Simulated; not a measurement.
The numbers below are computed, except where a source is named.
Mo, configuration [Kr] 4d3 5s1 5p2 (not the ground configuration). Code: a radial shooting solver on a logarithmic mesh with Libxc functionals. Model: scalar-relativistic Kohn-Sham, PBEsol, spin-unpolarised, spherical densities, finite nucleus; Fermi nuclear charge, rms radius 4.4091 fm.

Unscreened Slater integrals over Kohn-Sham orbitals (eV).

integral,value
"F0(5p,5p)",6.0104
"F2(5p,5p)",3.1824
"F0(5p,5s)",6.7159
"G1(5p,5s)",4.1779
"F0(5p,4d)",7.5449
"F2(5p,4d)",2.1802
"G1(5p,4d)",1.0407
"G3(5p,4d)",0.81714
"F0(5p,4p)",7.7842
"F2(5p,4p)",1.5112
"G0(5p,4p)",0.28857
"G2(5p,4p)",0.36613
"F0(5s,5s)",7.8233
"F0(5s,4d)",9.4111
"G2(5s,4d)",1.9094
"F0(5s,4p)",9.8721
"G1(5s,4p)",0.66597
"F0(4d,4d)",14.441
"F2(4d,4d)",7.1587
"F4(4d,4d)",4.6507
"F0(4d,4p)",16.630
"F2(4d,4p)",8.0004
"G1(4d,4p)",9.8853
"G3(4d,4p)",6.0132
"F0(4p,4p)",20.129
"F2(4p,4p)",10.585

Derived for the open shells (J is the average intra-shell exchange parameter used in DFT+U). 4d: Racah B = F2/49 - 5 F4/441 = 0.09337 eV, C = 35 F4/441 = 0.3691 eV, C/B = 3.95, F4/F2 = 0.650, J = (F2 + F4)/14 = 0.8435 eV. 5p: J = F2/5 = 0.6365 eV.

Cost: the run behind this took 0.08 s on one thread (processor not recorded).
